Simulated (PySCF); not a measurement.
Isomers of C7H9O2P, mass 156.034 u with the commonest isotopes. Method: PBE0/pcSseg-1 in PySCF (dipole) on a GFN2-xTB geometry, gas phase. One conformer each, none proved a minimum here; rigid rotors.

Question: Order these by rotational constant B, smallest first.
A. `[CH2:1]=[CH:2][C:3]1=[C:4]([CH3:5])[P@:6]1(=[O:7])[C:8]([CH3:9])=[O:10]` with C1–C2–C3–C4 -178°, C4–P6–C8–C9 156°
B. `[CH3:1][C@@H:2]1[CH2:3][P@:4]1(=[O:5])[c:6]1[cH:7][cH:8][cH:9][o:10]1` with C3–P4–C6–C7 158°
C. `[CH3:1][C@@H:2]1[CH2:3][P@@:4]1(=[O:5])[c:6]1[cH:7][cH:8][o:9][cH:10]1` with C3–P4–C6–C7 28°
D. `[CH2:1]=[CH:2][P@@:3]([CH3:4])(=[O:5])[c:6]1[cH:7][cH:8][cH:9][o:10]1` with C1–C2–P3–C4 -126°, C2–P3–C6–C7 -122°
E. `[CH:1]#[C:2][CH2:3][P:4]([CH:5]=[CH2:6])[C:7](=[O:8])[O:9][CH3:10]` with C2–C3–P4–C5 -82°, C3–P4–C5–C6 31°, C3–P4–C7–O8 -28°, P4–C7–O9–C10 176°

Answer: E (686.2 MHz), C (724.1 MHz), D (789.5 MHz), A (873.6 MHz), B (944.0 MHz).

Question: Order these by rotational constant A, largest first.
A. `[CH2:1]=[CH:2][C:3]1=[C:4]([CH3:5])[P@:6]1(=[O:7])[C:8]([CH3:9])=[O:10]` with C1–C2–C3–C4 -178°, C4–P6–C8–C9 156°
B. `[CH3:1][P@:2](=[O:3])([OH:4])[c:5]1[cH:6][cH:7][cH:8][cH:9][cH:10]1` with C1–P2–O4–H 138°, C1–P2–C5–C6 -114°
C. `[CH3:1][C@@H:2]1[CH2:3][P@@:4]1(=[O:5])[c:6]1[cH:7][cH:8][o:9][cH:10]1` with C3–P4–C6–C7 28°
D. `[CH3:1][C@@H:2]1[CH2:3][P@:4]1(=[O:5])[c:6]1[cH:7][cH:8][cH:9][o:10]1` with C3–P4–C6–C7 158°
E. `[CH:1]#[C:2][CH2:3][P:4]([CH:5]=[CH2:6])[C:7](=[O:8])[O:9][CH3:10]` with C2–C3–P4–C5 -82°, C3–P4–C5–C6 31°, C3–P4–C7–O8 -28°, P4–C7–O9–C10 176°
F. `[CH2:1]=[CH:2][P@@:3]([CH3:4])(=[O:5])[c:6]1[cH:7][cH:8][cH:9][o:10]1` with C1–C2–P3–C4 -126°, C2–P3–C6–C7 -122°

Answer: C (2718 MHz), B (2409 MHz), E (2283 MHz), F (2065 MHz), D (1987 MHz), A (1384 MHz).

Question: Order these by rotational constant C, largest first.
A. `[CH3:1][C@@H:2]1[CH2:3][P@:4]1(=[O:5])[c:6]1[cH:7][cH:8][cH:9][o:10]1` with C3–P4–C6–C7 158°
B. `[CH3:1][C@@H:2]1[CH2:3][P@@:4]1(=[O:5])[c:6]1[cH:7][cH:8][o:9][cH:10]1` with C3–P4–C6–C7 28°
C. `[CH:1]#[C:2][CH2:3][P:4]([CH:5]=[CH2:6])[C:7](=[O:8])[O:9][CH3:10]` with C2–C3–P4–C5 -82°, C3–P4–C5–C6 31°, C3–P4–C7–O8 -28°, P4–C7–O9–C10 176°
D. `[CH3:1][P@:2](=[O:3])([OH:4])[c:5]1[cH:6][cH:7][cH:8][cH:9][cH:10]1` with C1–P2–O4–H 138°, C1–P2–C5–C6 -114°
E. `[CH2:1]=[CH:2][C:3]1=[C:4]([CH3:5])[P@:6]1(=[O:7])[C:8]([CH3:9])=[O:10]` with C1–C2–C3–C4 -178°, C4–P6–C8–C9 156°

Answer: E (773.0 MHz), A (718.3 MHz), D (696.2 MHz), B (632.4 MHz), C (573.1 MHz).

```json
{"SMILES": "C=CC1=C(C)[P@]1(=O)C(C)=O", "point group": "C1", "Ia (u·Å²)": "365.28", "Ib (u·Å²)": "578.52", "Ic (u·Å²)": "653.81", "κ": "-0.67", "μa (D)": "0.91", "μb (D)": "0.20", "μc (D)": "1.61"}
{"SMILES": "C=C[P@@](C)(=O)c1ccco1", "point group": "C1", "Ia (u·Å²)": "244.71", "Ib (u·Å²)": "640.12", "Ic (u·Å²)": "651.50", "κ": "-0.98", "μa (D)": "1.76", "μb (D)": "2.00", "μc (D)": "2.27"}
{"SMILES": "C[C@@H]1C[P@]1(=O)c1ccco1", "point group": "C1", "Ia (u·Å²)": "254.32", "Ib (u·Å²)": "535.37", "Ic (u·Å²)": "703.58", "κ": "-0.64", "μa (D)": "1.99", "μb (D)": "3.56", "μc (D)": "0.29"}
{"SMILES": "C[C@@H]1C[P@@]1(=O)c1ccoc1", "point group": "C1", "Ia (u·Å²)": "185.92", "Ib (u·Å²)": "697.94", "Ic (u·Å²)": "799.09", "κ": "-0.91", "μa (D)": "1.12", "μb (D)": "3.93", "μc (D)": "0.04"}
{"SMILES": "C[P@](=O)(O)c1ccccc1", "point group": "C1", "Ia (u·Å²)": "209.80", "Ib (u·Å²)": "645.34", "Ic (u·Å²)": "725.86", "κ": "-0.90", "μa (D)": "1.93", "μb (D)": "2.09", "μc (D)": "0.67"}
{"SMILES": "C#CCP(C=C)C(=O)OC", "point group": "C1", "Ia (u·Å²)": "221.33", "Ib (u·Å²)": "736.44", "Ic (u·Å²)": "881.83", "κ": "-0.87", "μa (D)": "1.35", "μb (D)": "1.73", "μc (D)": "0.60"}
```

Time and hardware: 6 timed runs behind this (PBE0/pcSseg-1 NMR shielding; inputs of 19 atoms) needed 48 s to 2.4 min of wall time each (median 1.8 min), on one thread of Arm Neoverse V1 (where recorded). Some hosts were shared with other jobs, which can slow a run.
